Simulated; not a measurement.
Isoelectronic series with 42 electrons, all held in the configuration [Kr] 4d6, which need not be the ground one along the series. All-electron calculation, Dirac Kohn-Sham, PBE, spin-unpolarised, spherical densities, point nucleus; open shells fill j = l - 1/2 first. Program: a radial shooting solver on a logarithmic mesh with Libxc functionals. Total energies (hartree) and orbital eigenvalues (hartree):

| ion | E (hartree) | 4d5/2 | 4d3/2 | 4p3/2 | 4p1/2 |
|---|---|---|---|---|---|
| Hg38+ | -18802.9044 | -64.40853 | -65.43187 | -72.21664 | -77.10473 |
| Pb40+ | -19943.9931 | -70.38297 | -71.55324 | -78.64012 | -84.24452 |
| Po42+ | -21127.5699 | -76.61181 | -77.94423 | -85.33520 | -91.73989 |
| Rn44+ | -22354.9375 | -83.09522 | -84.60605 | -92.30320 | -99.60054 |
| Ra46+ | -23627.5248 | -89.83336 | -91.53998 | -99.54550 | -107.8371 |
| Th48+ | -24946.9037 | -96.82645 | -98.74737 | -107.0635 | -116.4613 |
| U50+ | -26314.8098 | -104.0747 | -106.2296 | -114.8588 | -125.4860 |
| Pu52+ | -27733.1669 | -111.5783 | -113.9882 | -122.9330 | -134.9255 |
| Cm54+ | -29204.1168 | -119.3376 | -122.0247 | -131.2875 | -144.7955 |
| Cf56+ | -30730.0560 | -127.3528 | -130.3406 | -139.9242 | -155.1136 |
| Fm58+ | -32313.6800 | -135.6240 | -138.9375 | -148.8445 | -165.8994 |
| No60+ | -33958.0392 | -144.1516 | -147.8171 | -158.0504 | -177.1750 |
| Rf62+ | -35666.6092 | -152.9357 | -156.9810 | -167.5434 | -188.9653 |
| Sg64+ | -37443.3797 | -161.9764 | -166.4309 | -177.3254 | -201.2987 |
| Hs66+ | -39292.9704 | -171.2738 | -176.1684 | -187.3979 | -214.2077 |
| Ds68+ | -41220.7824 | -180.8281 | -186.1952 | -197.7626 | -227.7299 |
| Cn70+ | -43233.2011 | -190.6390 | -196.5128 | -208.4211 | -241.9092 |
| Fl72+ | -45337.8727 | -200.7063 | -207.1227 | -219.3747 | -256.7976 |
| Lv74+ | -47544.0921 | -211.0298 | -218.0261 | -230.6247 | -272.4574 |
| Og76+ | -49863.3583 | -221.6086 | -229.2241 | -242.1721 | -288.9645 |

Run times: 20 timed runs behind this took 0.09 to 0.1 s of wall time each (median 0.1 s), on one thread (processor not recorded).
